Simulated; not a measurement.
Reactions of `C[SiH](Cl)[SeH]`.

Isolated molecules relaxed with PBE0-D4/def2-TZVP; ΔE leaves out vibrations. CBS: MP2 limit from def2 TZ/QZ plus the TZ coupled-cluster correction, frozen cores. This one scheme is used for every species. DFT in def2-TZVPP. Elements past krypton have def2 core potentials. For Se, Sn outer-core shells are correlated without core-valence functions, which leaves a few kJ/mol of doubt a bond. Scalar relativity is left out up to krypton. One conformer a species, not always the lowest.

```csv
reaction,PBE-D4 (kcal/mol)
`C[SiH](Cl)[SeH]` + H₂ → `Cl[SiH2][SeH]` + CH₄,-1.6
`C[SiH](Cl)[SeH]` → `ClC[SiH2][SeH]`,41.5
`C[SiH](Cl)[SeH]` + CH₄ → `C[SiH](C)[SeH]` + HCl,25.1
`C[SiH](Cl)[SeH]` + `[OH][Sn][Cl]` → `C[O][Sn][Cl]` + `Cl[SiH2][SeH]`,23.9
`C[SiH](Cl)[SeH]` → `C[Se][SiH2]Cl`,13.0
`C[SiH](Cl)[SeH]` → `C[SeH]` + `[SiH]Cl`,75.1
```

Question: Give the CCSD(T)/CBS values in the same order. (An estimate is asked.)

Answer: Computed: -2.3, 42.8, 25.1, 24.8, 13.3, 76.6 kcal/mol.

Largest T1 diagnostic: 0.017, for `C[O][Sn][Cl]`.

Wall times of runs on species here (2 to 12 atoms): PBE-D4/def2-TZVPP single point (12 runs), 0.1 to 2.5 s each; PBE0-D4/def2-TZVP vibrational analysis (11 runs), 0.15 s to 3 min each. They ran on 2 to 4 threads of various Arm Neoverse and Intel Xeon processors (where recorded). Some hosts were shared with other jobs. The program was a development build.
